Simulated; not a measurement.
Relaxation of BBrFGeH2IO (8 atoms, charge 0, multiplicity 1), to a largest force component of 0.02 eV/Å in at most 50 steps.

Level of theory: RHF/def2-SVP.

```xyz
8
Properties=species:S:1:pos:R:3
O -0.220 -1.844 0.446
Ge 0.319 -0.336 -0.404
Br 2.518 0.040 0.143
B -0.710 1.266 0.162
F -1.525 2.000 -0.836
I -0.858 1.855 2.283
H 0.331 -2.527 0.093
H 0.384 1.373 -0.239
```

Where does it end, and by what steps?

The run ended unconverged. The force dipped under the threshold on the way, but the program's further checks kept it going. After 49 steps the energy has fallen by 4.173 eV; H8 moved furthest, 2.07 Å. Parted: Ge2–B4 (1.99 → 5.09 Å), Ge2–H8 (1.72 → 5.06 Å).

```tsv
step	energy less start (eV)	largest force component (eV/Å)	accepted
0	0.0000	5.146	yes
2	-2.7656	1.290	yes
4	-3.5170	2.053	yes
6	-3.7850	0.880	yes
8	-4.0456	0.878	yes
10	-4.1272	0.381	yes
12	-4.1536	0.126	yes
14	-4.1602	0.233	yes
16	-4.1624	0.195	yes
18	-4.1643	0.122	yes
20	-4.1658	0.197	yes
22	-4.1666	0.196	yes
24	-4.1660	0.135	no
26	-4.1678	0.060	yes
28	-4.1681	0.089	yes
30	-4.1675	0.178	no
32	-4.1689	0.132	yes
34	-4.1696	0.110	yes
36	-4.1699	0.091	yes
38	-4.1705	0.097	yes
40	-4.1715	0.047	yes
42	-4.1716	0.032	yes
44	-4.1724	0.155	yes
46	-4.1731	0.065	yes
48	-4.1732	0.045	yes
49	-4.1733	0.205	yes
```

```xyz
8
Properties=species:S:1:pos:R:3
O 0.308 -3.004 0.150
Ge 0.904 -1.569 -0.650
Br 3.124 -1.558 0.255
B -1.211 3.002 0.101
F -2.351 3.405 -0.380
I -1.207 1.687 1.802
H 0.855 -3.499 0.745
H -0.183 3.362 -0.375
```

The run took 3.3 min on 2 threads of Intel(R) Xeon(R) Platinum 8488C (Sapphire Rapids) (shared host), peak memory 0.54 GiB.
